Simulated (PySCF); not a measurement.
copper atom (Cu), doublet. Base run: DF-CAMB3LYP/aug-cc-pVTZ run with PySCF.

PySCF was given this input:
```python
from pyscf import gto, scf, dft
import numpy

mol = gto.Mole()
mol.atom = '''
    Cu    0.000000    0.000000    0.000000
'''
mol.basis = 'aug-cc-pvtz'
mol.charge = 0
mol.spin = 1
mol.verbose = 4
mol.build()
print('smallest overlap eigenvalue', numpy.linalg.eigvalsh(mol.intor('int1e_ovlp'))[0])

mf = dft.UKS(mol)
mf.xc = 'camb3lyp'
mf = mf.density_fit(auxbasis='def2-universal-jkfit')
mf.kernel()
```

Variants of this job, named by their change:

| change | ΔE vs base (µEh) | basis functions | orbitals kept | dipole (D) | SCF cycles | outcome |
|---|---|---|---|---|---|---|
| base | 0.0 | 93 | 93 | 0.00 | 9 | converged |
| remove_linear_dep_ threshold = 1e-3 | - | 93 | - | - | 50 | not converged |
| remove_linear_dep_ threshold = 1e-4 | 0.0 | 93 | 93 | 0.00 | 9 | converged |
| cart = on | -3626 | 119 | 119 | 0.00 | 9 | converged |
| remove_linear_dep_ threshold = 1e-5 | 0.0 | 93 | 93 | 0.00 | 9 | converged |
| remove_linear_dep_ threshold = 1e-8 | 0.0 | 93 | 93 | 0.00 | 9 | converged |
| remove_linear_dep_ threshold = 1e-6 | 0.0 | 93 | 93 | 0.00 | 9 | converged |
| uncontracted = on (with mol.basis = 'unc-aug-cc-pvtz') | -6186 | 156 | 156 | 0.00 | 9 | converged |
| remove_linear_dep_ threshold = 1e-2 | - | 93 | - | - | 50 | not converged |

Open shells are given as the SCF converged; they aren't shown to be the lowest states, and a large step between rows can be another state.
